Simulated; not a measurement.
Computed with an electronic-structure code on PBE0-D4/def2-TZVP structures; ΔE is electronic, products minus reactants. CCSD(T)/CBS adds triple-zeta CCSD(T) − MP2 to the extrapolated MP2 energy (def2 sets, frozen cores). Functionals use def2-TZVPP. def2 core potentials past Kr. For Te outer-core shells are correlated without core-valence functions, which leaves a few kJ/mol of doubt a bond. One conformer a species, not always the lowest.

Reaction (substitution at a C–C bond): `O=CC1([SiH3])O[SiH2]1` + H₂Te → `O=C[TeH]` + `[SiH3]C1O[SiH2]1`

```
  level  ΔE (kJ/mol)
 PBE-D4          6.0
PBE0-D4         17.7
```

(1) What does CCSD(T)/CBS give? (Estimate.)

Largest T1 diagnostic among the species: 0.016.

Answers

(1) The program gave: +16.5 kJ/mol. The listed levels differ from it by -10.5, 1.2 kJ/mol.

In def2-TZVPP, CCSD(T) changes the Hartree–Fock value by −10.5 kJ/mol (the triples alone add −2.9 kJ/mol) and MP2 changes it by −12.7 kJ/mol. From PBE to PBE0 (25 % exact exchange), in def2-TZVPP and without D4, ΔE moves by +12.1 kJ/mol. The D4 term adds +5.4 kJ/mol with B3LYP and +3.3 kJ/mol with PBE0; it sums over pairs of atoms, weighted by their polarisabilities, and B3LYP, whose exchange is more repulsive, gets the larger term.

B3LYP here is the variant with VWN-RPA as its local correlation; programs differ in this.

CCSD(T)/CBS has its own doubt, a few kJ/mol and more with outer-core shells, so smaller differences from it don't rank the levels.

Wall times of runs on species here (3 to 12 atoms): PBE-D4/def2-TZVPP single point (4 runs), 0.3 to 4.1 s each; CCSD(T)/def2-TZVPP single point (4 runs), 0.75 s to 7.3 min each. They ran on 2 to 4 threads of various AMD EPYC and Arm Neoverse processors (where recorded). Some hosts were shared, and the program was a development build.
